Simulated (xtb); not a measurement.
Input for xtb:
```
$ xtb mol.xyz --gfn 0 --json

# file mol.xyz
12

C      2.32517331     0.09994214     0.05033470
O      1.10482066    -0.54437804     0.39359877
C     -0.00225252     0.06041020    -0.03827659
O     -0.04037348     1.07614926    -0.67209545
O     -1.06015611    -0.65053184     0.35332550
C     -2.32406787    -0.12639913    -0.03399431
H      2.33572923     1.12457047     0.42682949
H      3.11149818    -0.48764306     0.51637074
H      2.45383247     0.12126973    -1.03361495
H     -3.06483642    -0.80965771     0.37240314
H     -2.40104093    -0.07929089    -1.12196490
H     -2.46262854     0.87711717     0.37296294
```

Q: What does this run give for the partial charges in atom order, HOMO-LUMO gap, total energy?

A: 
```yaml
partial_charges_in_atom_order: C1 -0.09, O2 -0.39, C3 0.83, O4 -0.63, O5 -0.39, C6 -0.09, H7 0.13, H8 0.12, H9 0.13, H10 0.12, H11 0.13, H12 0.13
HOMO-LUMO gap: 5.55 eV
total_energy: -19.5117 Eh
```
